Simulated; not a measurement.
`S[SiH2]CCl` and `CCC[SiH2]S` differ in one atom or group.

PBE0-D4/def2-TZVP geometries, multiplicity 1. Each molecule was computed in one conformer, which needn't be the lowest.

```csv
property,`S[SiH2]CCl`
HOMO energy (ωB97M-V/def2-TZVPP) / eV,-9.79
LUMO energy (PBE0/def2-TZVPP) / eV,-0.07
HOMO–LUMO gap (ωB97M-V/def2-TZVPP) / eV,11.47
LUMO energy (PBE/def2-TZVPP) / eV,-1.01
LUMO energy (B3LYP/def2-TZVPP) / eV,-0.33
HOMO energy (PBE0/def2-TZVPP) / eV,-7.61
```

(1) What does the change do to each property? (Estimate.)

Answers

(1) The calculation gave: 
| property | `CCC[SiH2]S` | shift |
| --- | --- | --- |
| HOMO energy (ωB97M-V/def2-TZVPP) / eV | -9.47 | 0.32 |
| LUMO energy (PBE0/def2-TZVPP) / eV | 0.39 | 0.46 |
| HOMO–LUMO gap (ωB97M-V/def2-TZVPP) / eV | 11.53 | 0.06 |
| LUMO energy (PBE/def2-TZVPP) / eV | -0.49 | 0.52 |
| LUMO energy (B3LYP/def2-TZVPP) / eV | 0.11 | 0.44 |
| HOMO energy (PBE0/def2-TZVPP) / eV | -7.28 | 0.33 |

With PBE0 the HOMO rises by 0.33 eV and the LUMO rises by 0.46 eV, so the gap widens by about 0.13 eV. PBE moves the HOMO by 0.32 eV and ωB97M-V by 0.32 eV.

B3LYP here is the variant with VWN-RPA as its local correlation; programs differ in this.

Positive LUMOs are unbound, so they and the gaps depend on the basis.

Wall-clock times of runs on species here (9 to 15 atoms): PBE0-D4/def2-TZVPP single point (2 runs), 2 to 3.5 s each on 2 threads, plus one NVIDIA H100 GPU for one of the runs; PBE0-D4/def2-TZVP vibrational analysis, 2.1 min on 2 threads. They ran on AMD EPYC 7R13 or Intel Xeon Platinum 8488C. The hosts and some GPUs were shared with other jobs. The program was a development build.
